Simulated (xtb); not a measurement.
Intended: O₄Ru, charge -1, doublet, at a GFN2-xTB geometry (such geometries of metal compounds can be far from the true shape) (the multiplicity is a formal guess), atoms displaced at random by about 0.06 Å a coordinate, GFN2-xTB (xtb).

Here is a job for xtb.
```
$ xtb mol.xyz --gfn 2 --chrg -1 --uhf 1 --hess --json

# file mol.xyz
5

Ru    -0.05403385     0.04102643    -0.11773638
O      1.20630053     0.80242833    -0.80665017
O      0.76172911    -0.93159405     0.99809705
O     -1.01244095    -1.15079686    -0.71507263
O     -0.96918494     1.30497311     0.47754181
```

Output, abridged:

```
   ID    Z sym.   atoms
    1   44 Ru     1
    2    8 O      2-5

           -------------------------------------------------
          |                Calculation Setup                |
           -------------------------------------------------

           -------------------------------------------------
          |                 G F N 2 - x T B                 |
           -------------------------------------------------

          ...................................................
          :                      SETUP                      :
          :.................................................:
          :  # basis functions                  26          :
          :  # atomic orbitals                  25          :
          :  # shells                           11          :
          :  # electrons                        33          :
          :  max. iterations                   250          :
          :  Hamiltonian                  GFN2-xTB          :
          :  restarted?                      false          :
          :  GBSA solvation                  false          :
          :  PC potential                    false          :
          :  electronic temp.          300.0000000     K    :
          :  accuracy                    1.0000000          :
          :  -> integral cutoff          0.2500000E+02      :
          :  -> integral neglect         0.1000000E-07      :
          :  -> SCF convergence          0.1000000E-05 Eh   :
          :  -> wf. convergence          0.1000000E-03 e    :
          :  Broyden damping             0.4000000          :
          :  net charge                         -1          :
          :  unpaired electrons                  1          :
          ...................................................

 iter      E             dE          RMSdq      gap      omega  full diag
   1    -18.7594659 -0.187595E+02  0.135E+01    0.87       0.0  T
   2    -18.0120359  0.747430E+00  0.187E+01    0.68       1.0  T
   3    -19.5543618 -0.154233E+01  0.412E+00    0.79       1.0  T
   4    -19.5558703 -0.150851E-02  0.310E+00    0.86       1.0  T
   5    -19.5603507 -0.448040E-02  0.170E+00    0.84       1.0  T
   6    -19.5610328 -0.682076E-03  0.625E-01    0.84       1.0  T
   7    -19.5621925 -0.115972E-02  0.315E-01    0.83       1.0  T
   8    -19.5623216 -0.129109E-03  0.172E-01    0.83       1.0  T
   9    -19.5623444 -0.227564E-04  0.763E-02    0.83       1.0  T
[...]
         :: total energy             -19.508830112567 Eh    ::
[...]
       2    164.19    -0.74567 ( 99.15%)    -0.70407 (  0.85%)    -0.74532
       3    239.19    -0.53932 ( 99.81%)    -0.59268 (  0.19%)    -0.53942
       4    283.14    -0.45158 ( 99.90%)    -0.54274 (  0.10%)    -0.45167
   ------------------------------------------------------------------------

   temp. (K)  partition function   enthalpy   heat capacity  entropy
                                   cal/mol     cal/K/mol   cal/K/mol   J/K/mol
 298.15  VIB   14.3                 1933.445     11.844     11.706
         ROT  0.955E+05              888.752      2.981     25.768
         INT  0.137E+07             2822.198     14.825     37.473
         TR   0.205E+28             1481.254      4.968     41.193
         TOT                        4303.4516    19.7928    78.6665   329.1408

       T/K    H(0)-H(T)+PV         H(T)/Eh          T*S/Eh         G(T)/Eh
   ------------------------------------------------------------------------
    298.15    0.685799E-02    0.161554E-01    0.373770E-01   -0.212217E-01
   ------------------------------------------------------------------------

         :::::::::::::::::::::::::::::::::::::::::::::::::::::
         ::                  THERMODYNAMIC                  ::
         :::::::::::::::::::::::::::::::::::::::::::::::::::::
         :: total free energy         -19.530051776181 Eh   ::
         ::.................................................::
         :: total energy              -19.508830112747 Eh   ::
         :: zero point energy           0.009297364006 Eh   ::
         :: G(RRHO) w/o ZPVE           -0.030519027440 Eh   ::
         :: G(RRHO) contrib.           -0.021221663434 Eh   ::
         :::::::::::::::::::::::::::::::::::::::::::::::::::::

           -------------------------------------------------
          | TOTAL ENERGY              -19.508830112747 Eh   |
          | TOTAL ENTHALPY            -19.492674762144 Eh   |
          | TOTAL FREE ENERGY         -19.530051776181 Eh   |
          | GRADIENT NORM               0.040617203278 Eh/α |
          | HOMO-LUMO GAP               0.834557288337 eV   |
           -------------------------------------------------
########################################################################
[WARNING] Runtime exception occurred
-1- hessian_numhess: Hessian on incompletely optimized geometry!
########################################################################

normal termination of xtb
```

Question: What went wrong, and how is it mended?

Answer: --hess was run on a geometry that wasn't optimised. The run ends without an error, but with the wrong result: -19.50883 Eh against -19.51410 Eh for the correct input (3.31 kcal/mol). Signs: gap 0.83 eV in place of 0.90 eV; gradient norm 0.041 Eh/bohr in place of 0.001 Eh/bohr. Mend: use --ohess.
```diff
-$ xtb mol.xyz --gfn 2 --chrg -1 --uhf 1 --hess --json
+$ xtb mol.xyz --gfn 2 --chrg -1 --uhf 1 --ohess --json
```
